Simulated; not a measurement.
The uranium ion U3+, configuration [Rn] 5f3 (the NIST ground configuration).

All-electron calculation, scalar-relativistic Kohn-Sham, BLYP, spin-polarised, spherical densities, point nucleus; open shells are filled with parallel spins first (spin-orbit coupling, left out, can overturn this in heavy ions). Program: a radial shooting solver on a logarithmic mesh with Libxc functionals.

Energy parts (eV):
| part | energy |
|---|---|
| total | -761347.89 |
| kinetic | 896690.97 |
| electron-nucleus | -1926441.70 |
| Hartree | 281261.10 |
| exchange-correlation | -12858.25 |

Orbitals (lengths in bohr, moments of r in powers of bohr; r(max) is where P^2 peaks; r(90%) holds 90 % of the orbital's charge):
| orbital | occ. | eigenvalue (eV) | r(max) | <r^4> | <1/r> | r(90%) |
|---|---|---|---|---|---|---|
| 1s down | 1 | -116143.2 | 0.008111 | 1.950e-07 | 123.1 | 0.0253 |
| 1s up | 1 | -116143.2 | 0.008111 | 1.950e-07 | 123.1 | 0.0253 |
| 2s up | 1 | -21734.08 | 0.04826 | 0.00002673 | 28.98 | 0.0895 |
| 2s down | 1 | -21734.08 | 0.04826 | 0.00002673 | 28.98 | 0.0895 |
| 2p up | 3 | -18047.31 | 0.04127 | 0.00002441 | 24.15 | 0.0874 |
| 2p down | 3 | -18047.30 | 0.04127 | 0.00002441 | 24.15 | 0.0874 |
| 3s up | 1 | -5504.024 | 0.1366 | 0.0009437 | 10.68 | 0.217 |
| 3s down | 1 | -5503.760 | 0.1366 | 0.0009437 | 10.68 | 0.217 |
| 3p up | 3 | -4481.241 | 0.1395 | 0.001128 | 9.319 | 0.228 |
| 3p down | 3 | -4480.966 | 0.1395 | 0.001128 | 9.320 | 0.228 |
| 3d up | 5 | -3597.161 | 0.1140 | 0.0008711 | 8.647 | 0.214 |
| 3d down | 5 | -3596.948 | 0.1140 | 0.0008710 | 8.648 | 0.214 |
| 4s up | 1 | -1419.049 | 0.3042 | 0.01910 | 4.657 | 0.458 |
| 4s down | 1 | -1418.871 | 0.3043 | 0.01910 | 4.657 | 0.458 |
| 4p up | 3 | -1085.153 | 0.3254 | 0.02659 | 4.092 | 0.498 |
| 4p down | 3 | -1085.005 | 0.3254 | 0.02659 | 4.092 | 0.498 |
| 4d up | 5 | -750.2017 | 0.3285 | 0.03348 | 3.697 | 0.530 |
| 4d down | 5 | -750.0404 | 0.3285 | 0.03346 | 3.697 | 0.529 |
| 4f up | 7 | -395.1648 | 0.2854 | 0.03878 | 3.353 | 0.550 |
| 4f down | 7 | -394.9078 | 0.2855 | 0.03870 | 3.353 | 0.550 |
| 5s up | 1 | -333.0508 | 0.6329 | 0.3466 | 2.097 | 0.941 |
| 5s down | 1 | -332.1550 | 0.6324 | 0.3447 | 2.100 | 0.940 |
| 5p up | 3 | -230.0464 | 0.7039 | 0.5747 | 1.806 | 1.07 |
| 5p down | 3 | -228.8409 | 0.7031 | 0.5708 | 1.810 | 1.07 |
| 5d up | 5 | -121.9795 | 0.7972 | 1.193 | 1.495 | 1.29 |
| 5d down | 5 | -120.4455 | 0.7956 | 1.185 | 1.500 | 1.29 |
| 6s up | 1 | -71.0014 | 1.346 | 8.078 | 0.9010 | 2.07 |
| 6s down | 1 | -69.3511 | 1.348 | 8.251 | 0.8965 | 2.08 |
| 6p up | 3 | -45.8618 | 1.602 | 18.36 | 0.7247 | 2.55 |
| 6p down | 3 | -44.5570 | 1.610 | 19.14 | 0.7172 | 2.58 |
| 5f up | 3 | -26.1908 | 1.060 | 11.56 | 0.9396 | 2.25 |
| 5f down | 0 | -24.5861 | 1.059 | 12.94 | 0.9295 | 2.31 |

The highest occupied level is 5f up at -26.191 eV. For comparison, the ionisation energy in NIST's Atomic Spectra Database is 37 eV (measured). In exact Kohn-Sham theory the highest level is minus the ionisation energy, but local and semilocal functionals leave it too shallow, through self-interaction and a potential that decays too fast; potentials with the right tail come closer. Spin moment in Bohr magnetons: 3. The density falls to 0.001 e/bohr^3 at r = 3.61 bohr.

The calculation behind this took 0.47 s of wall time on one thread (processor not recorded).
